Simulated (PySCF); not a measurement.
All values are calculated (PySCF 2.14): PBE0/pcSseg-1 with gauge-including orbitals, geometry from GFN2-xTB. Isolated molecule, non-relativistic Hamiltonian, fast rotation and ring inversion assumed for equivalent nuclei, single conformer.

δ = σ(ref) − σ, references computed at the same level: TMS for $^{1}$H, $^{13}$C. Acid and N–H amide carbonyl carbons lie up to 10 ppm further downfield in solution (hydrogen bonding). Shifts are as computed. Against solution values, carbons near 30 ppm lie about +3 ppm off and those near 130 ppm about +5 ppm; carbons on Cl a further +6 ppm. Of 1211 compounds with measured shifts, 218 miss one by over three times the rms of a fit or turn the order of signals round; such compounds aren't used in these exercises. Carbons bonded to Cl come out too deshielded. OH and NH positions are gas-phase values without hydrogen bonding to other molecules.

(1) Order these molecules by the shift of their most deshielded carbon-bound hydrogen, lowest δ first.
A. Cl[C@@H]1[C@H]2[C@H](Cl)[C@H]3[C@@H]1[C@@H]23
B. FC(F)Oc1ccco1
C. CNC(=O)[C@H](C)OC(C)C
D. C=C(C)[SiH2][C@H](F)C(F)(F)F

(2) Order these molecules by the shift of their most deshielded carbon, lowest δ first.
A. C=C(C)[SiH2][C@H](F)C(F)(F)F
B. CNC(=O)[C@H](C)OC(C)C
C. FC(F)Oc1ccco1

(3) How many $^{13}$C and $^{1}$H signals does each give (equivalence by symmetry and fast rotation, but not about amide C–N or C=N bonds)? `FC(F)Oc1ccco1`, `Cl[C@@H]1[C@H]2[C@H](Cl)[C@H]3[C@@H]1[C@@H]23`, `C=C(C)[SiH2][C@H](F)C(F)(F)F`, `CNC(=O)[C@H](C)OC(C)C`

Results:

(1) C (3.78 ppm, hydrogen on an sp3 CH bonded to O, α to a carbonyl), A (4.23 ppm, hydrogen on an sp3 CH bonded to Cl), D (6.21 ppm, hydrogen on a terminal =CH2 carbon), B (7.30 ppm, hydrogen on an sp3 CH bonded to 2 F and O).

(2) A (149.4 ppm, fully substituted alkene carbon), C (162.1 ppm, aromatic carbon bearing oxygen), B (175.6 ppm, amide carbonyl carbon).

(3) FC(F)Oc1ccco1: 5 C, 4 H; Cl[C@@H]1[C@H]2[C@H](Cl)[C@H]3[C@@H]1[C@@H]23: 4 C, 4 H; C=C(C)[SiH2][C@H](F)C(F)(F)F: 5 C, 6 H; CNC(=O)[C@H](C)OC(C)C: 7 C, 7 H.

Time and hardware: 4 timed runs behind this (PBE0/pcSseg-1 NMR shielding; inputs of 13 to 25 atoms) needed 22 to 47 s of wall time each, on one thread of Arm Neoverse N1 or Intel Xeon 6975P-C (where recorded). Some hosts were shared with other jobs, which can slow a run.
